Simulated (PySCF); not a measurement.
These are M06-2X/def2-TZVP // B3LYP-D3(BJ)/def2-TZVP in PySCF values and carry that method's errors. Isolated molecules, 0 K electronic values unless said otherwise. One relaxed conformer stands for a flexible species; it need not be the lowest. Excitations are Tamm–Dancoff values on a coarser integration grid. The basis has no diffuse functions, so Rydberg states are missing or too high.

Reference species (SMILES): `N(=C)C=[SiH2]` (C–N–C–Si torsion 180°) (neutral, multiplicity 1).

```
Property               Value
-------------------  -------
HOMO–LUMO gap        6.03 eV
T1 excitation (TDA)  2.11 eV
```

Changed species: `C=CN=[SiH2]` (C–C–N–Si torsion 55°).

Task: What does the change do to the HOMO–LUMO gap and T1 excitation (TDA)?

Result: the HOMO–LUMO gap goes up by 0.05 eV, to 6.08 eV; the T1 excitation (TDA) rises by 0.41 eV, to 2.52 eV.
